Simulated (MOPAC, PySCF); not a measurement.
[Mo(CO)5(CS)], neutral singlet in the gas phase. 

Cartesian coordinates (Å):
```xyz
13

Mo    -0.0233    -0.0051    -0.0135
O      2.2045     0.4580    -2.2910
C      1.4047     0.2783    -1.4741
O     -2.3202    -0.0606    -2.2692
C     -1.4929    -0.0566    -1.4597
O     -2.2615    -0.3415     2.2763
C     -1.4560    -0.2337     1.4524
O      2.2551     0.2179     2.2500
C      1.4383     0.1191     1.4360
O      0.3537    -3.2241    -0.2067
C      0.2200    -2.0768    -0.1375
S     -0.4384     3.5441     0.2000
C     -0.2579     1.9935     0.1064
```
Charge 0, multiplicity 1.

All levels are single points at this geometry (BP86-D3(BJ)/def2-SVP); Pople sets use spherical d functions. Orbital energies aren't observables, and empty levels follow the basis.

HF/6-31G* (LANL2DZ on Mo) in PySCF gives gap (eV) = 9.88.

Question: Estimate the gap (eV) from each of these levels: B3LYP-D3(BJ)/def2-TZVP in PySCF; PBE-D3(BJ)/def2-TZVP in PySCF; TPSSh-D3(BJ)/def2-TZVP in PySCF; B3LYP/6-311+G** (LANL2DZ on Mo) in PySCF; B3LYP/6-31G* (LANL2DZ on Mo) in PySCF; B3LYP/LANL2DZ in PySCF; BP86/6-31G* (LANL2DZ on Mo) in PySCF; M06-2X/6-31G* (LANL2DZ on Mo) in PySCF; PBE/6-31G* (LANL2DZ on Mo) in PySCF; AM1 in MOPAC; PM6 in MOPAC; PM7 in MOPAC.

Answer: 
| level | gap (eV) |
|---|---|
| B3LYP-D3(BJ)/def2-TZVP in PySCF | 4.20 |
| PBE-D3(BJ)/def2-TZVP in PySCF | 2.98 |
| TPSSh-D3(BJ)/def2-TZVP in PySCF | 3.70 |
| B3LYP/6-311+G** (LANL2DZ on Mo) in PySCF | 4.34 |
| B3LYP/6-31G* (LANL2DZ on Mo) in PySCF | 4.38 |
| B3LYP/LANL2DZ in PySCF | 4.31 |
| BP86/6-31G* (LANL2DZ on Mo) in PySCF | 3.13 |
| M06-2X/6-31G* (LANL2DZ on Mo) in PySCF | 6.45 |
| PBE/6-31G* (LANL2DZ on Mo) in PySCF | 3.13 |
| AM1 in MOPAC | 6.70 |
| PM6 in MOPAC | 7.90 |
| PM7 in MOPAC | 7.83 |
